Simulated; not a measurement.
Reactions of ClH4PSi, SMILES `P[SiH2]Cl`.

Calculated with an electronic-structure code (gas phase, PBE0-D4/def2-TZVP geometries, no zero-point term in ΔE). CCSD(T)/CBS is the MP2 limit (def2-TZVPP, def2-QZVPP) plus CCSD(T) − MP2 in def2-TZVPP, frozen cores. This one scheme is used for every species. DFT in def2-TZVPP. def2 core potentials past Kr. For Ga, Se, Sn outer-core shells are correlated without core-valence functions, which leaves a few kJ/mol of doubt a bond. Scalar relativity is left out up to krypton. One conformer a species, not always the lowest.

```
                                                     reaction  CCSD(T)/CBS(def2) (kJ/mol)
     `P[SiH2]Cl` + `[PH2][GaH2]` → `P[PH][GaH2]` + `[SiH3]Cl`                           ?
       `P[SiH2]Cl` + `[NH2][ZnH]` → `P[NH][ZnH]` + `[SiH3]Cl`                           ?
       `P[SiH2]Cl` + `[OH][SnH3]` → `Cl[SiH2][O][SnH3]` + PH₃                        -113
            `P[SiH2]Cl` + `CC(N)=O` → `CC(=O)N[SiH2]Cl` + PH₃                         -46
            `P[SiH2]Cl` + `F[SiH3]` → `F[SiH2][SiH2]Cl` + PH₃                          32
`P[SiH2]Cl` + `F[Si](F)(S)Cl` → `F[Si](F)(Cl)S[SiH2]Cl` + PH₃                         -44
            `P[SiH2]Cl` + `SC=[Se]` → `PSC=[Se]` + `[SiH3]Cl`                          15
               `P[SiH2]Cl` + `C[SeH]` → `C[Se]P` + `[SiH3]Cl`                           0
```

**Question.** Fill in the missing values. (An estimate is asked.)

**Answer.** The calculation gave: `P[SiH2]Cl` + `[PH2][GaH2]` → `P[PH][GaH2]` + `[SiH3]Cl`: +16.0 kJ/mol; `P[SiH2]Cl` + `[NH2][ZnH]` → `P[NH][ZnH]` + `[SiH3]Cl`: +36.6 kJ/mol.

Largest T1 diagnostic: 0.017, for `SC=[Se]`.

Wall times of runs on species here (4 to 12 atoms): PBE0-D4/def2-TZVPP single point (19 runs), 0.55 to 8 s each on 2 to 4 threads, plus one NVIDIA H100 GPU for 2 of the runs; PBE0-D4/def2-TZVP vibrational analysis (15 runs), 7.5 s to 3.2 min each on 2 to 4 threads. They ran on various AMD EPYC and Arm Neoverse processors (where recorded). Some hosts and some GPUs were shared with other jobs. The program was a development build.
